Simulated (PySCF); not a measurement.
PySCF job for BO, SMILES [B]=O (connectivity only; charge and spin as stated), charge +1, multiplicity 1, B3LYP/def2-TZVPD. The structure is a stationary point at r2SCAN-D4/def2-TZVPD. The spin state was assumed, not searched.

```python
import numpy as np
from pyscf import gto, scf, dft, lo
from pyscf.data import radii
from pyscf.prop.polarizability import rks as pol

mol = gto.M(
    atom='''
    B     0.00000000    0.00000000   -0.73480804
    O     0.00000000    0.00000000    0.45925502
    ''',
    basis='def2-TZVPD',
    charge=1,
    spin=0,
    symmetry=True,
    symmetry_subgroup='C2v',
    max_memory=1600,
    verbose=4,
)
mf = dft.RKS(mol, xc='b3lyp').density_fit(auxbasis='def2-universal-jkfit')
mf.grids.level = 3
mf.conv_tol = 1e-10
mf.max_cycle = 100
mf.kernel()
mf.analyze()

# [left out here: the lines that compute and print the populations, bond orders and multipoles]
```

Program output:

```
PySCF version 2.14.0

[INPUT] verbose = 4
[INPUT] num. atoms = 2
[INPUT] num. electrons = 12
[INPUT] charge = 1
[INPUT] spin (= nelec alpha-beta = 2S) = 0
[INPUT] symmetry True subgroup C2v
[INPUT] Mole.unit = angstrom
[INPUT] Symbol           X                Y                Z      unit          X                Y                Z       unit  Magmom
[INPUT]  1 B      0.000000000000   0.000000000000  -0.734808040000 AA    0.000000000000   0.000000000000  -1.388585949728 Bohr   0.0
[INPUT]  2 O      0.000000000000   0.000000000000   0.459255020000 AA    0.000000000000   0.000000000000   0.867866209132 Bohr   0.0

nuclear repulsion = 17.7269435307713
point group symmetry = Coov, use subgroup C2v
symmetry origin: [ 0.00000000e+00  0.00000000e+00 -5.81454187e-09]
symmetry axis x: [1. 0. 0.]
symmetry axis y: [0. 1. 0.]
symmetry axis z: [0. 0. 1.]
num. orbitals of irrep A1 = 35
num. orbitals of irrep A2 = 8
num. orbitals of irrep B1 = 17
num. orbitals of irrep B2 = 17
number of shells = 27
number of NR pGTOs = 107
number of NR cGTOs = 77
basis = def2-TZVPD
ecp = {}


[settings echo left out]
init E= -100.181596725868
HOMO (B1) = -0.490633236819126  LUMO (A1) = -0.263855293322553  gap/eV = 6.17094
cycle= 1 E= -99.334034603522  delta_E= 0.848  |g|=    1  |ddm|= 1.48
HOMO (B1) = -0.630148202847759  LUMO (A1) = -0.478732932735362  gap/eV = 4.12022
cycle= 2 E= -94.538466993618  delta_E=  4.8  |g|= 3.98  |ddm|= 2.41
HOMO (B1) = -0.722637179919713  LUMO (A1) = -0.585680641444455  gap/eV = 3.72678
cycle= 3 E= -99.5773446468385  delta_E= -5.04  |g|= 0.128  |ddm|= 2.21
HOMO (B1) = -0.720380218457405  LUMO (A1) = -0.610927749202631  gap/eV = 2.97835
cycle= 4 E= -99.5836593357482  delta_E= -0.00631  |g|= 0.0445  |ddm|= 0.184
HOMO (B2) = -0.724051111236754  LUMO (A1) = -0.607285525980487  gap/eV = 3.17735
cycle= 5 E= -99.5840101501934  delta_E= -0.000351  |g|= 0.021  |ddm|= 0.034
HOMO (B1) = -0.725122285154629  LUMO (A1) = -0.606764442740101  gap/eV = 3.22068
cycle= 6 E= -99.5840837068739  delta_E= -7.36e-05  |g|= 0.00879  |ddm|= 0.00608
HOMO (B1) = -0.725338447259508  LUMO (A1) = -0.60602849762051  gap/eV = 3.24659
cycle= 7 E= -99.5840997418607  delta_E= -1.6e-05  |g|= 0.000492  |ddm|= 0.00512
HOMO (B2) = -0.725454123339709  LUMO (A1) = -0.606079008013467  gap/eV = 3.24836
cycle= 8 E= -99.5840997809055  delta_E= -3.9e-08  |g|= 0.000289  |ddm|= 0.000476
HOMO (B1) = -0.72541720620766  LUMO (A1) = -0.606078048622958  gap/eV = 3.24738
cycle= 9 E= -99.5840997989988  delta_E= -1.81e-08  |g|= 6.06e-05  |ddm|= 0.000158
HOMO (B1) = -0.725410713225847  LUMO (A1) = -0.606078138454308  gap/eV = 3.24720
cycle= 10 E= -99.5840997998134  delta_E= -8.15e-10  |g|= 8.39e-06  |ddm|= 3.44e-05
HOMO (B2) = -0.725411347522506  LUMO (A1) = -0.606078129444889  gap/eV = 3.24722
cycle= 11 E= -99.5840997998271  delta_E= -1.37e-11  |g|= 5.89e-08  |ddm|= 4.47e-06
HOMO (B1) = -0.72541135383698  LUMO (A1) = -0.60607812530198  gap/eV = 3.24722
Extra cycle  E= -99.5840997998273  delta_E= -1.99e-13  |g|= 1.59e-07  |ddm|= 1.33e-07
converged SCF energy = -99.5840997998273
**** SCF Summaries ****
Total Energy =                         -99.584099799827328
Nuclear Repulsion Energy =              17.726943530771319
One-electron Energy =                 -166.638102067835973
Two-electron Energy =                   49.327058737237323
Two-electron Coulomb Energy =           61.581160032324910
DFT Exchange-Correlation Energy =      -12.254101295087590
HOMO-LUMO gap [eV] =                     3.247222546678756
Wave-function symmetry = A1
occupancy for each irrep:     A1   A2   B1   B2
                               4    0    1    1
**** MO energy ****
MO #1 (A1 #1), energy= -19.523656720406 occ= 2
MO #2 (A1 #2), energy= -7.30327563312668 occ= 2
MO #3 (A1 #3), energy= -1.36362202722299 occ= 2
MO #4 (A1 #4), energy= -0.78456876799239 occ= 2
MO #5 (B1 #1), energy= -0.72541135383698 occ= 2
MO #6 (B2 #1), energy= -0.725411353836981 occ= 2
MO #7 (A1 #5), energy= -0.60607812530198 occ= 0
MO #8 (B1 #2), energy= -0.344614690987903 occ= 0
MO #9 (B2 #2), energy= -0.344614690987904 occ= 0
MO #10 (A1 #6), energy= -0.162658631942033 occ= 0
MO #11 (A1 #7), energy= -0.143469708991313 occ= 0
MO #12 (B1 #3), energy= -0.102266053357438 occ= 0
MO #13 (B2 #3), energy= -0.102266053357437 occ= 0
MO #14 (A2 #1), energy= -0.0667934172318375 occ= 0
MO #15 (A1 #8), energy= -0.0667933966236945 occ= 0
MO #16 (A1 #9), energy= -0.0625655878616459 occ= 0
MO #17 (B1 #4), energy= -0.0384716041894323 occ= 0
MO #18 (B2 #4), energy= -0.0384716041894326 occ= 0
MO #19 (A1 #10), energy= 0.00151251909959882 occ= 0
MO #20 (A1 #11), energy= 0.0332977538813317 occ= 0
MO #21 (B1 #5), energy= 0.0576989837162295 occ= 0
MO #22 (B2 #5), energy= 0.0576989837162287 occ= 0
MO #23 (A1 #12), energy= 0.121910393118888 occ= 0
MO #24 (A1 #13), energy= 0.131196207602652 occ= 0
MO #25 (A2 #2), energy= 0.189961914318501 occ= 0
MO #26 (A1 #14), energy= 0.189961940535785 occ= 0
MO #27 (B1 #6), energy= 0.255287220604377 occ= 0
MO #28 (B2 #6), energy= 0.255287220604378 occ= 0
MO #29 (A2 #3), energy= 0.288009888928597 occ= 0
MO #30 (A1 #15), energy= 0.288009907707761 occ= 0
MO #31 (A1 #16), energy= 0.305067777134388 occ= 0
MO #32 (B1 #7), energy= 0.347861795639971 occ= 0
MO #33 (B2 #7), energy= 0.347861795639974 occ= 0
MO #34 (A1 #17), energy= 0.439827019044184 occ= 0
MO #35 (B1 #8), energy= 0.50926406875214 occ= 0
MO #36 (B2 #8), energy= 0.50926406875215 occ= 0
MO #37 (A1 #18), energy= 0.617359879193085 occ= 0
MO #38 (A1 #19), energy= 0.64313797519354 occ= 0
MO #39 (A1 #20), energy= 0.701262573546224 occ= 0
MO #40 (B1 #9), energy= 0.749594567344242 occ= 0
MO #41 (B2 #9), energy= 0.749594567344268 occ= 0
MO #42 (A1 #21), energy= 1.01048191693359 occ= 0
MO #43 (A2 #4), energy= 1.24468930885909 occ= 0
MO #44 (A1 #22), energy= 1.24468937016654 occ= 0
MO #45 (B1 #10), energy= 1.33293140080637 occ= 0
MO #46 (B2 #10), energy= 1.33293140080638 occ= 0
MO #47 (B1 #11), energy= 1.34350993748075 occ= 0
MO #48 (B2 #11), energy= 1.34350993748075 occ= 0
MO #49 (A2 #5), energy= 1.51104047460426 occ= 0
MO #50 (A1 #23), energy= 1.5110407319559 occ= 0
MO #51 (A1 #24), energy= 1.62929496148305 occ= 0
MO #52 (B1 #12), energy= 1.69227808856076 occ= 0
MO #53 (B2 #12), energy= 1.69227808856079 occ= 0
MO #54 (A2 #6), energy= 1.73786883908288 occ= 0
MO #55 (A1 #25), energy= 1.73786888571469 occ= 0
MO #56 (A1 #26), energy= 1.9716456025137 occ= 0
MO #57 (B1 #13), energy= 2.18511376042621 occ= 0
MO #58 (B2 #13), energy= 2.18511376042622 occ= 0
MO #59 (A1 #27), energy= 2.36011133471397 occ= 0
MO #60 (B1 #14), energy= 2.73598028965311 occ= 0
MO #61 (B2 #14), energy= 2.73598028965311 occ= 0
MO #62 (A1 #28), energy= 3.0447528914546 occ= 0
MO #63 (A1 #29), energy= 3.42637004968919 occ= 0
MO #64 (B1 #15), energy= 4.80842509301752 occ= 0
MO #65 (B2 #15), energy= 4.80842509301753 occ= 0
MO #66 (A2 #7), energy= 5.057681158465 occ= 0
MO #67 (A1 #30), energy= 5.05768150722687 occ= 0
MO #68 (B1 #16), energy= 5.36373257751021 occ= 0
MO #69 (B2 #16), energy= 5.3637325775102 occ= 0
MO #70 (A1 #31), energy= 5.64831814875683 occ= 0
MO #71 (A1 #32), energy= 6.08020879162033 occ= 0
MO #72 (A2 #8), energy= 6.08024488090472 occ= 0
MO #73 (B1 #17), energy= 6.4139786450126 occ= 0
MO #74 (B2 #17), energy= 6.4139786450126 occ= 0
MO #75 (A1 #33), energy= 6.71393770541031 occ= 0
MO #76 (A1 #34), energy= 13.4901696226423 occ= 0
MO #77 (A1 #35), energy= 43.4294912377653 occ= 0
 ** Mulliken pop on meta-lowdin orthogonal AOs  **
 ** Mulliken pop  **
pop of  0 B 1s            1.99945
pop of  0 B 2s            0.46242
pop of  0 B 3s            0.00832
pop of  0 B 4s            0.00043
pop of  0 B 5s            0.00095
pop of  0 B 6s            0.00001
pop of  0 B 2px           0.53798
pop of  0 B 2py           0.53798
pop of  0 B 2pz           0.29056
pop of  0 B 3px           0.02258
pop of  0 B 3py           0.02258
pop of  0 B 3pz           0.01017
pop of  0 B 4px           0.00008
pop of  0 B 4py           0.00008
pop of  0 B 4pz           0.00589
pop of  0 B 3dxy          0.00000
pop of  0 B 3dyz          0.00176
pop of  0 B 3dz^2         0.00157
pop of  0 B 3dxz          0.00176
pop of  0 B 3dx2-y2       0.00000
pop of  0 B 4dxy          0.00000
pop of  0 B 4dyz          0.00081
pop of  0 B 4dz^2         0.00004
pop of  0 B 4dxz          0.00081
pop of  0 B 4dx2-y2       0.00000
pop of  0 B 5dxy          0.00000
pop of  0 B 5dyz          0.00017
pop of  0 B 5dz^2         0.00053
pop of  0 B 5dxz          0.00017
pop of  0 B 5dx2-y2       0.00000
pop of  0 B 4f-3          0.00000
pop of  0 B 4f-2          0.00000
pop of  0 B 4f-1          0.00018
pop of  0 B 4f+0          0.00087
pop of  0 B 4f+1          0.00018
pop of  0 B 4f+2          0.00000
pop of  0 B 4f+3          0.00000
pop of  1 O 1s            1.99995
pop of  1 O 2s            1.64301
pop of  1 O 3s            0.00341
pop of  1 O 4s            0.00074
pop of  1 O 5s            0.00006
pop of  1 O 6s            0.00001
pop of  1 O 2px           1.42101
pop of  1 O 2py           1.42101
pop of  1 O 2pz           1.55362
pop of  1 O 3px           0.00789
pop of  1 O 3py           0.00789
pop of  1 O 3pz           0.00085
pop of  1 O 4px           0.00109
pop of  1 O 4py           0.00109
pop of  1 O 4pz           0.00008
pop of  1 O 5px           0.00024
pop of  1 O 5py           0.00024
pop of  1 O 5pz           0.00030
pop of  1 O 3dxy          0.00000
pop of  1 O 3dyz          0.00511
pop of  1 O 3dz^2         0.01305
pop of  1 O 3dxz          0.00511
pop of  1 O 3dx2-y2       0.00000
pop of  1 O 4dxy          0.00000
pop of  1 O 4dyz          0.00012
pop of  1 O 4dz^2         0.00247
pop of  1 O 4dxz          0.00012
pop of  1 O 4dx2-y2       0.00000
pop of  1 O 5dxy          0.00000
pop of  1 O 5dyz          0.00055
pop of  1 O 5dz^2         0.00017
pop of  1 O 5dxz          0.00055
pop of  1 O 5dx2-y2       0.00000
pop of  1 O 4f-3          0.00000
pop of  1 O 4f-2          0.00000
pop of  1 O 4f-1          0.00043
pop of  1 O 4f+0          0.00105
pop of  1 O 4f+1          0.00043
pop of  1 O 4f+2          0.00000
pop of  1 O 4f+3          0.00000
 [note: PySCF takes these on meta-Lowdin orbitals]
 ** Mulliken atomic charges  **
charge of    0B =      1.09163
charge of    1O =     -0.09163

WARN: System has nonzero charge 1; the dipole moment is origin-dependent.
Location of origin: [0. 0. 0.]

Dipole moment(X, Y, Z, Debye):  0.00000,  0.00000, -5.94138
Mulliken charges [0.7653 0.2347] spin [0. 0.]
lowdin charges [0.6322 0.3678] spin [0. 0.]
meta_lowdin charges [ 1.0916 -0.0916] spin [0. 0.]
IAO charges [ 1.1533 -0.1533] spin [0. 0.]
bond order B1-O2: Mayer 2.744, Wiberg (Lowdin) 3.309
dipole / D [ 0.      0.     -5.9414] traceless quadrupole (Buckingham) / D A [[-3.3783  0.      0.    ]
 [ 0.     -3.3783  0.    ]
 [ 0.      0.      6.7567]]
ESP charges [ 1.3741 -0.3741]
Isotropic polarizability 15.2010978845
Polarizability anisotropy 3.03712835323
```

The run converged.

Cost: roughly 5 core-seconds.
